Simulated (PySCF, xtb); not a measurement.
In(Cl)2(Me)(OH2) (CH5Cl2InO), SMILES O.[CH3][In]([Cl])[Cl] (of its parts, which are bonded in the computed structure), neutral, multiplicity 1.

Harmonic wavenumbers (cm⁻¹) from GFN2-xTB (xtb 6.7.1) at its own minimum, in rising order: 7, 58, 63, 71, 86, 94, 141, 195, 270, 282, 344, 407, 450, 660, 666, 1182, 1411, 1415, 1461, 3006, 3027, 3040, 3516, 3532.

What does PySCF with PBE-D3(BJ)/def2-SVP give at its own minimum? (An estimate is asked for; the answer gives what the named calculation found.)

24, 75, 87, 96, 101, 125, 272, 329, 335, 365, 500, 640, 661, 715, 728, 1131, 1378, 1381, 1579, 3001, 3124, 3128, 3520, 3600. Paired by order, the mean absolute difference is 73 cm⁻¹ and the zero-point energies are 36.3 and 38.4 kcal/mol.
